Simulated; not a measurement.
# Molecular dynamics of C2H7NOSi

Input file:

```yaml
crystal:
  periodic: [false, false, false]
  atoms:
    - { symbol: "N", position_ang: [-0.729135, 1.295961, -0.026171] }
    - { symbol: C, position_ang: [-0.077353, -0.066249, -0.074261] }
    - { symbol: Si, position_ang: [1.48825, -0.516641, 0.797589] }
    - { symbol: C, position_ang: [-0.859079, -0.862099, -0.866116] }
    - { symbol: O, position_ang: [-2.000339, -0.319655, -1.426588] }
    - { symbol: H, position_ang: [-0.04745, 2.031902, -0.360375] }
    - { symbol: H, position_ang: [-0.929267, 1.562627, 0.97726] }
    - { symbol: H, position_ang: [1.80794, -1.896914, 0.519007] }
    - { symbol: H, position_ang: [1.352475, -0.336676, 2.227441] }
    - { symbol: H, position_ang: [2.581819, 0.32512, 0.360811] }
    - { symbol: H, position_ang: [-0.65494, -1.920068, -1.101193] }
    - { symbol: H, position_ang: [-1.855821, 0.64759, -0.993304] }
basis:
  gaussian: { orbitals: STO-3G }
hamiltonian:
  xc: b3lyp
  dispersion: d4
md:
  timestep: 0.25
  n_steps: 400
  ensemble: nve
  temperature: 500.0
  initial_velocities: maxwell_boltzmann
  seed: 988298
scf:
  lower_state_search: "off"
```

Run as:

```bash
$ dft run input.yaml --threads 1 --pin off --max-ram 2048MiB --backend cpu --events-out ev --progress --plain --runs-dir out
```

It starts from a relaxed structure.

Output, in part (step lines, the closing report, with atoms numbered from 0):

```
md step     0: t =     0.00 fs  T =   500.0 K  F+E_penalty+E_count = -13436.73550330 eV  E_kin = 0.646300 eV  conserved = -13436.08920331 eV  (14 SCF iters)
md step     1: t =     0.25 fs  T =   496.8 K  F+E_penalty+E_count = -13436.73139755 eV  E_kin = 0.642203 eV  conserved = -13436.08919496 eV  (22 SCF iters)
md step     2: t =     0.50 fs  T =   487.4 K  F+E_penalty+E_count = -13436.71922490 eV  E_kin = 0.630071 eV  conserved = -13436.08915381 eV  (22 SCF iters)
md step     3: t =     0.75 fs  T =   472.4 K  F+E_penalty+E_count = -13436.69967322 eV  E_kin = 0.610591 eV  conserved = -13436.08908205 eV  (22 SCF iters)
md step     4: t =     1.00 fs  T =   452.5 K  F+E_penalty+E_count = -13436.67391276 eV  E_kin = 0.584927 eV  conserved = -13436.08898527 eV  (22 SCF iters)
md step     5: t =     1.25 fs  T =   429.1 K  F+E_penalty+E_count = -13436.64350329 eV  E_kin = 0.554631 eV  conserved = -13436.08887255 eV  (22 SCF iters)
md step     6: t =     1.50 fs  T =   403.4 K  F+E_penalty+E_count = -13436.61025002 eV  E_kin = 0.521495 eV  conserved = -13436.08875540 eV  (14 SCF iters)
md step     7: t =     1.75 fs  T =   377.1 K  F+E_penalty+E_count = -13436.57602293 eV  E_kin = 0.487377 eV  conserved = -13436.08864638 eV  (14 SCF iters)
[... lines left out ...]
md step   397: t =    99.25 fs  T =   147.9 K  F+E_penalty+E_count = -13436.27955016 eV  E_kin = 0.191171 eV  conserved = -13436.08837929 eV  (15 SCF iters)
md step   398: t =    99.50 fs  T =   156.4 K  F+E_penalty+E_count = -13436.29061126 eV  E_kin = 0.202218 eV  conserved = -13436.08839305 eV  (15 SCF iters)
md step   399: t =    99.75 fs  T =   168.6 K  F+E_penalty+E_count = -13436.30630271 eV  E_kin = 0.217873 eV  conserved = -13436.08842929 eV  (16 SCF iters)
md step   400: t =   100.00 fs  T =   183.8 K  F+E_penalty+E_count = -13436.32605230 eV  E_kin = 0.237568 eV  conserved = -13436.08848462 eV  (16 SCF iters)
Total energy: -13436.32624364 eV, -493.7758819846 hartree
Atom 0 at    -0.690482     1.293074     0.015969 Å, force     0.036752    -1.012709     0.115584 eV/Å
Atom 1 at    -0.068944    -0.088537    -0.086400 Å, force    -1.098965    -0.820393    -1.321081 eV/Å
Atom 2 at     1.470441    -0.487016     0.806871 Å, force     1.379591    -0.719676    -0.183774 eV/Å
Atom 3 at    -0.874989    -0.868872    -0.920595 Å, force     0.903212     1.591546     1.349585 eV/Å
Atom 4 at    -2.031410    -0.338680    -1.437174 Å, force     0.585712     2.407187     1.114561 eV/Å
Atom 5 at     0.073410     1.950624    -0.287518 Å, force    -0.068152     0.566937    -0.150696 eV/Å
Atom 6 at    -0.754367     1.448769     1.060564 Å, force    -0.387711     0.533666    -0.009615 eV/Å
Atom 7 at     1.797661    -1.876203     0.667303 Å, force    -0.530341    -0.506001     0.398617 eV/Å
Atom 8 at     1.491124    -0.039073     2.177791 Å, force    -0.369801    -0.089265     0.142238 eV/Å
Atom 9 at     2.708756     0.017525     0.269078 Å, force    -0.165520     0.783606    -0.338541 eV/Å
Atom 10 at    -0.692488    -1.880911    -1.202779 Å, force     0.518784    -1.615173    -0.243228 eV/Å
Atom 11 at    -1.827730     0.655805    -0.937139 Å, force    -0.803562    -1.119724    -0.873649 eV/Å
Dipole moment:     0.203734     0.292782     0.277234 e Å
```

The steps, from the saved trajectory:

```json
{"time (fs)": "0.0", "T (K)": "500", "potential energy less start (eV)": "0.000", "conserved less start (meV/atom)": "0.00"}
{"time (fs)": "3.2", "T (K)": "257", "potential energy less start (eV)": "0.315", "conserved less start (meV/atom)": "0.05"}
{"time (fs)": "6.5", "T (K)": "128", "potential energy less start (eV)": "0.482", "conserved less start (meV/atom)": "0.07"}
{"time (fs)": "9.8", "T (K)": "300", "potential energy less start (eV)": "0.259", "conserved less start (meV/atom)": "0.01"}
{"time (fs)": "13.0", "T (K)": "263", "potential energy less start (eV)": "0.307", "conserved less start (meV/atom)": "0.05"}
{"time (fs)": "16.2", "T (K)": "255", "potential energy less start (eV)": "0.318", "conserved less start (meV/atom)": "0.05"}
{"time (fs)": "19.5", "T (K)": "289", "potential energy less start (eV)": "0.273", "conserved less start (meV/atom)": "0.02"}
{"time (fs)": "22.8", "T (K)": "159", "potential energy less start (eV)": "0.441", "conserved less start (meV/atom)": "0.05"}
{"time (fs)": "26.0", "T (K)": "183", "potential energy less start (eV)": "0.411", "conserved less start (meV/atom)": "0.06"}
{"time (fs)": "29.2", "T (K)": "355", "potential energy less start (eV)": "0.188", "conserved less start (meV/atom)": "0.02"}
{"time (fs)": "32.5", "T (K)": "276", "potential energy less start (eV)": "0.290", "conserved less start (meV/atom)": "0.04"}
{"time (fs)": "35.8", "T (K)": "163", "potential energy less start (eV)": "0.437", "conserved less start (meV/atom)": "0.06"}
{"time (fs)": "39.0", "T (K)": "239", "potential energy less start (eV)": "0.338", "conserved less start (meV/atom)": "0.04"}
{"time (fs)": "42.2", "T (K)": "291", "potential energy less start (eV)": "0.270", "conserved less start (meV/atom)": "0.04"}
{"time (fs)": "45.5", "T (K)": "260", "potential energy less start (eV)": "0.311", "conserved less start (meV/atom)": "0.05"}
{"time (fs)": "48.8", "T (K)": "263", "potential energy less start (eV)": "0.307", "conserved less start (meV/atom)": "0.03"}
{"time (fs)": "52.0", "T (K)": "210", "potential energy less start (eV)": "0.376", "conserved less start (meV/atom)": "0.04"}
{"time (fs)": "55.2", "T (K)": "156", "potential energy less start (eV)": "0.445", "conserved less start (meV/atom)": "0.06"}
{"time (fs)": "58.5", "T (K)": "241", "potential energy less start (eV)": "0.335", "conserved less start (meV/atom)": "0.04"}
{"time (fs)": "61.8", "T (K)": "340", "potential energy less start (eV)": "0.208", "conserved less start (meV/atom)": "0.03"}
{"time (fs)": "65.0", "T (K)": "238", "potential energy less start (eV)": "0.340", "conserved less start (meV/atom)": "0.05"}
{"time (fs)": "68.2", "T (K)": "155", "potential energy less start (eV)": "0.447", "conserved less start (meV/atom)": "0.05"}
{"time (fs)": "71.5", "T (K)": "297", "potential energy less start (eV)": "0.263", "conserved less start (meV/atom)": "0.04"}
{"time (fs)": "74.8", "T (K)": "333", "potential energy less start (eV)": "0.217", "conserved less start (meV/atom)": "0.04"}
{"time (fs)": "78.0", "T (K)": "236", "potential energy less start (eV)": "0.342", "conserved less start (meV/atom)": "0.05"}
{"time (fs)": "81.2", "T (K)": "288", "potential energy less start (eV)": "0.275", "conserved less start (meV/atom)": "0.03"}
{"time (fs)": "84.5", "T (K)": "187", "potential energy less start (eV)": "0.405", "conserved less start (meV/atom)": "0.06"}
{"time (fs)": "87.8", "T (K)": "179", "potential energy less start (eV)": "0.416", "conserved less start (meV/atom)": "0.05"}
{"time (fs)": "91.0", "T (K)": "382", "potential energy less start (eV)": "0.153", "conserved less start (meV/atom)": "0.02"}
{"time (fs)": "94.2", "T (K)": "300", "potential energy less start (eV)": "0.259", "conserved less start (meV/atom)": "0.05"}
{"time (fs)": "97.5", "T (K)": "174", "potential energy less start (eV)": "0.422", "conserved less start (meV/atom)": "0.05"}
```

All steps were run. The conserved energy stayed within 0.07 meV per atom of its start (net change 0.06 meV per atom), so the integration is sound. The temperature averaged 0.49 of the 500 K drawn at the start: a run that starts near a minimum puts about half its kinetic energy into the potential. A run of 0.1 ps of so small a system gives no equilibrium averages. Limits of this set-up: minimal basis.

The same pairs are bonded in the first frame and the last. Pairs count as bonded within 1.25 times the sum of covalent radii (0.12 Å more for H–H).

Last frame:

```xyz
12
Properties=species:S:1:pos:R:3
N -0.691 1.293 0.016
C -0.069 -0.088 -0.086
Si 1.470 -0.487 0.807
C -0.875 -0.869 -0.921
O -2.031 -0.339 -1.437
H 0.073 1.951 -0.287
H -0.754 1.449 1.061
H 1.798 -1.876 0.667
H 1.491 -0.039 2.178
H 2.709 0.018 0.269
H -0.693 -1.881 -1.203
H -1.828 0.656 -0.937
```

Run time: 11 min on 1 thread of Arm Neoverse V1 (shared host), peak memory 0.2 GiB.
